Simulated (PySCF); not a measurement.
## Cost of excited-state runs on `[C@H]1(OC=O)[C@H](O)[C@@H]1F`, C₄H₅FO₃

Geometry (Å), atoms numbered from 1 in this order:
```xyz
13

O     2.667    0.779    0.758
C     2.452    0.046   -0.158
O     1.267   -0.397   -0.563
C     0.133    0.044    0.145
C    -1.151    0.263   -0.625
O    -1.993    1.311   -0.334
C    -1.012   -0.923    0.290
F    -1.691   -0.878    1.471
H     3.222   -0.383   -0.819
H     0.368    0.690    0.985
H    -1.124    0.071   -1.690
H    -2.199    1.311    0.610
H    -0.945   -1.933   -0.090
```

PySCF with density fitting, on 1 thread of an Arm Neoverse V2, shared host. Command: `OMP_NUM_THREADS=1 python excited_run.py task.json out`

How long does this run take, and how much memory?
- circular dichroism and optical rotation, BHandHLYP/def2-SVPD; 16 states


| run | level | basis functions | wall time | peak memory (GiB) |
| --- | --- | --- | --- | --- |
| circular dichroism and optical rotation | BHandHLYP/def2-SVPD | 212 | 66 s | 0.92 |

Times from a shared host are rough.
